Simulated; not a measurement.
Isolated molecules relaxed with PBE0-D4/def2-TZVP; ΔE leaves out vibrations. CBS: MP2 limit from def2 TZ/QZ plus the TZ coupled-cluster correction, frozen cores. This one scheme is used for every species. Double bonds are as drawn, so ΔE can hold a change between cis and trans. Functionals use def2-TZVPP. B3LYP here is the variant with VWN-RPA as its local correlation; programs differ in this. For Ga outer-core shells are correlated without core-valence functions, which leaves a few kJ/mol of doubt a bond. Scalar relativity is left out up to krypton. Each species was taken in one conformer, which may not be the lowest. Close contacts that the SMILES don't draw, and that count in the energies: Ga···S 2.63 Å in `C/C(S)=[CH]/[GaH2]`.

`C/C(S)=[CH]/[GaH2]` + NH₃ → `C/C(S)=C/N` + `[GaH3]`  (substitution at a C–Ga bond)

| level | ΔE (kJ/mol) |
| --- | --- |
| B3LYP-D4 | 49.2 |
| CCSD(T)/def2-TZVPP | 67.7 |

Q: What does CCSD(T)/CBS give? (Estimate.)

A: The calculation gave: +70.5 kJ/mol. The listed levels differ from it by -21.3, -2.8 kJ/mol.

Largest T1 diagnostic among the species: 0.013.

The D4 term adds +7.3 kJ/mol with B3LYP and +3.9 kJ/mol with PBE0; it sums over pairs of atoms, weighted by their polarisabilities, and B3LYP, whose exchange is more repulsive, gets the larger term. In def2-TZVPP, CCSD(T) changes the Hartree–Fock value by +28.6 kJ/mol (the triples alone add +3.9 kJ/mol) and MP2 changes it by +31.1 kJ/mol.

CCSD(T)/CBS has its own doubt, a few kJ/mol and more with outer-core shells, so smaller differences from it don't rank the levels.

Wall times of runs on species here (4 to 12 atoms): PBE0-D4/def2-TZVPP single point (4 runs), 0.46 to 4.6 s each; B3LYP-D4/def2-TZVPP single point (4 runs), 0.83 to 7 s each; PBE0-D4/def2-TZVP vibrational analysis (3 runs), 7.5 s to 4.2 min each; PBE0-D4/def2-TZVP relaxation (4 runs), 2.3 to 50 s each; CCSD(T)/def2-TZVPP single point (4 runs), 1.6 s to 5.8 min each. They ran on 2 to 4 threads of various AMD EPYC and Arm Neoverse processors (where recorded). Some hosts were shared, and the program was a development build.
